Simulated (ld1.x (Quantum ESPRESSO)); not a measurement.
## barium (Ba): RRKJ pseudisation with Wu–Cohen, scalar-relativistic reference atom.

ld1.x (Quantum ESPRESSO) 7.5 was run on this input:

```
&input
   title='Ba', zed=56., rel=1, dft='WC', iswitch=3,
   config='[Xe] 5d0 6s1 6p0',
   nld=3, rlderiv=3.35, eminld=-5.0, emaxld=5.0, deld=0.02
 /
 &inputp
   pseudotype=2, tm=.false., rho0=0.02, lloc=0,
   nlcc=.false.,
   file_pseudopw='Ba.UPF', file_wfcaegen='ae.wfc', file_wfcncgen='nc.wfc', file_beta='beta', file_chi='chi'
 /
3
5P  2  1   6.00   0.00  2.95  2.95  0.0
5D  3  2   0.00   0.00  3.10  3.10  0.0
5S  1  0   2.00   0.00  0.80  0.80  0.0
 &test
   configts(1)='5s2 5p6 5d0 6s1 6p0'
 /
```

Command:

```bash
ld1.x < Ba.in > Ba.out
```

The program printed (shortened: banner, matrices, multipoles, cross overlaps and the repeated all-electron block are left out):

```
[... start of the log left out ...]

     normalization and overlap integrals

     s(1S/1S) =  1.000000  <r> =   0.0256  <r2> =    0.0009  r(max) =   0.0164
     s(2S/2S) =  1.000000  <r> =   0.1098  <r2> =    0.0142  r(max) =   0.0930
     s(2P/2P) =  1.000000  <r> =   0.0962  <r2> =    0.0113  r(max) =   0.0742
     s(3S/3S) =  1.000000  <r> =   0.2921  <r2> =    0.0975  r(max) =   0.2657
     s(3P/3P) =  1.000000  <r> =   0.2900  <r2> =    0.0975  r(max) =   0.2591
     s(4S/4S) =  1.000000  <r> =   0.6739  <r2> =    0.5125  r(max) =   0.6217
     s(4P/4P) =  1.000000  <r> =   0.7156  <r2> =    0.5824  r(max) =   0.6535
     s(3D/3D) =  1.000000  <r> =   0.2666  <r2> =    0.0839  r(max) =   0.2148
     s(5S/5S) =  1.000000  <r> =   1.6352  <r2> =    3.0056  r(max) =   1.4728
     s(5P/5P) =  1.000000  <r> =   1.9097  <r2> =    4.1333  r(max) =   1.6689
     s(4D/4D) =  1.000000  <r> =   0.8006  <r2> =    0.7447  r(max) =   0.6957
     s(5D/5D) =  1.000000  <r> =   3.0805  <r2> =   11.1852  r(max) =   2.3980
     s(6S/6S) =  1.000000  <r> =   4.3145  <r2> =   20.8659  r(max) =   3.8561
     s(6P/6P) =  1.000000  <r> =   5.4127  <r2> =   32.8512  r(max) =   4.7691

     ------------------------ End of All-electron run ------------------------

     --------------------- Generating NC pseudopotential ---------------------

      Generating local pot.: lloc=0, matching radius rcloc =   0.8000
     Message from routine find_coeff:
     giving up minimization, the error is still 0.2567E+03

      Wfc   5P  rcut= 2.929  Estimated cut-off energy=       21.47 Ry
      This function has    0 nodes for 0 < r <    2.929
           1        1252        1251   99.449334081535781

 %%%%%%%%%%%%%%%%%%%%%%%%%%%%%%%%%%%%%%%%%%%%%%%%%%%%%%%%%%%%%%%%%%%%%%%%%%%%%%
     Error in routine compute_chi (1):
     n is too large
 %%%%%%%%%%%%%%%%%%%%%%%%%%%%%%%%%%%%%%%%%%%%%%%%%%%%%%%%%%%%%%%%%%%%%%%%%%%%%%

     stopping ...
```

The run stopped because near the origin the numerical χ = (ε − T − V_loc)φ did not join its small-r series within 0.05 bohr.

The run took about 0.71 s on one core of a shared server CPU.
